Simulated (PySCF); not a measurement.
# Cf⁸⁵⁺: ionisation energy

Cf⁸⁵⁺ [Ne] 3s2 3p1 (2P) → Cf⁸⁶⁺ [Ne] 3s2 (1S), as a difference of total energies. All numbers are calculated (PySCF 2.14, the non-relativistic Hamiltonian (point nucleus), in an uncontracted even-tempered set (16 s from 32 bohr⁻², ratio 2.5; 10 p from 41 bohr⁻², ratio 2.5; 4 d from 150 bohr⁻², ratio 2.7; 4 f from 230 bohr⁻², ratio 2.7)). Correlated levels: outer shells: 1s2 frozen; virtual orbitals above 40 to 60 times the deepest correlated orbital energy dropped. The calculations carry no spin-orbit coupling.

| method | ionisation energy (eV) |
| --- | --- |
| UHF | 11795.1 |
| MP2 (outer shells) | 11794.7 |
| SCS-MP2 (outer shells) | 11794.3 |
| CCSD (outer shells) | 11793.9 |
| CCSD(T) (outer shells) | 11793.9 |

A first-order spin-orbit estimate (lowest level to lowest level, LS coupling) adds 459.6 eV.

The gap to the reference is mostly relativistic.

First order in ζ underestimates the shift of j = l − 1/2 levels at high Z.

For comparison: 13660 ± 220 eV (theoretical estimate listed by NIST; NIST Atomic Spectra Database, ionization energies).
